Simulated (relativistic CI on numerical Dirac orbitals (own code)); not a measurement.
## What each ingredient does to the levels of Ts XLVII

Base calculation: Dirac-Coulomb-Breit CI, KLI orbitals optimised for each configuration, model QED, unscaled Slater integrals.

CI space (outside the closed core [Kr] 4d10 4f14): 5s2.5p6.5d3, 5s2.5p6.5d2.5f, 5s2.5p5.5d4, 5s2.5p6.5d2.5g, 5s2.5p6.5d2.6s, 5s2.5p5.5d3.5f, 5s.5p6.5d4, 5s2.5p6.5d.5f.6s, 5s2.5p5.5d3.5g, 5s2.5p6.5d2.6p, 5s2.5p6.5d.5f.5g, 5s.5p6.5d3.5f, 5s2.5p6.5d2.6d, 5s.5p6.5d3.5g, 5s2.5p6.5d2.7s, 5s2.5p6.5d2.6g, 5s.5p6.5d3.6s, 5s2.5p6.5d2.8s, 5s2.5p6.5d.5f2, 5s2.5p6.5f3, 5s2.5p6.5f2.5g, 5s2.5p6.5f2.6s, 5s2.5p5.5d.5f3, 5s2.5p6.5d.6s2, 5s2.5p6.5f.6s2, 5s2.5p6.5g.6s2, 5s2.5p5.5d.5f.6s2, 5s.5p6.5d2.6s2, 5s.5p6.5d.5f.6s2, 5s.5p6.5d.5g.6s2, 5s.5p5.5d2.5f.6s2. Double excitations out of closed p, d and f shells are left out; levels of such configurations are missing from the list, as are those of other unlisted configurations, and high levels can miss mixing partners. These lack a partner that the ground configuration has and come out too high: 5s2.5p5.5d3.5g, 5s2.5p6.5d2.6p, 5s.5p6.5d3.5f, 5s2.5p6.5d2.6d, 5s.5p6.5d3.5g.

The lowest level and the first level of each name with at least 55 % of one term (blank where a level has no safe partner in the second run):

| Level | Base (cm⁻¹) | Shift (cm⁻¹) |
| --- | --- | --- |
| 5s2.5p6.5d3 2D_3/2 | 0 | 0 |
| 5s2.5p6.5d3 4F_5/2 | 400312 | +6102 |
| 5s2.5p6.5d3 4P_1/2 | 432458 | +6071 |
| 5s2.5p6.5d3 4F_7/2 | 827115 | +12268 |
| 5s2.5p6.5d3 2P_1/2 | 864765 | +12055 |
| 5s2.5p6.5d3 2H_11/2 | 871141 | +13125 |
| 5s2.5p6.5d3 2F_7/2 | 895100 | +12549 |
| 5s2.5p6.5d2.5f 4I°_9/2 | 2259695 | +10253 |

At this charge energies of transitions that change n are usually good to better than 1 %, and those within a shell (Δn = 0) to a few per cent.

Q: One thing was changed in a second run, which moved the levels as shown. Which?
A. configuration mixing switched off
B. Breit term removed
C. QED terms removed

A: B. Breit term removed. The Breit term mainly narrows fine-structure intervals, so removing it widens them.

LS names give the leading component of a level, which can be under half, so a name can repeat, a term be missing and a line seem to break the LS rules.

Time and hardware: of two timed runs behind this, the shorter took 6.7 s of wall time and the longer 7.5 s, on one thread of Intel Xeon 6975P-C (Granite Rapids). The hosts were shared, so the times are rough.
